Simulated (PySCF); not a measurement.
B(F)(Cl)2(NH3) (BCl2FH3N), SMILES ClB(F)Cl.N (of its parts, which are bonded in the computed structure), neutral, multiplicity 1.

Geometry optimised at TPSSh-D3(BJ)/def2-SVP.

Two levels are set side by side: PBE/def2-TZVP (PySCF) and ωB97X/def2-TZVP (PySCF). Same geometry, gas phase. Differences are taken from unrounded values.

| quantity | ωB97X | PBE | PBE minus ωB97X |
|---|---|---|---|
| orbital gap (eV) | 12.40 | 5.59 | -6.80 |
| highest occupied level (eV) | -10.60 | -6.73 | 3.87 |
| lowest empty level (eV) | 1.79 | -1.14 | -2.93 |
| dipole moment (D) | 6.38 | 6.14 | -0.24 |
| mean polarisability (bohr³) | 47.7 | 50.7 | 3.0 |

Without exact exchange PBE keeps part of each electron's self-repulsion, which lifts occupied levels and narrows the gap. Loosely held outer electrons make PBE densities more polarisable. Differences between two approximate levels are no errors against the true value.

Rough cost on one machine, each run with all the roots and properties that it gave: ωB97X against PBE within a factor of 2.
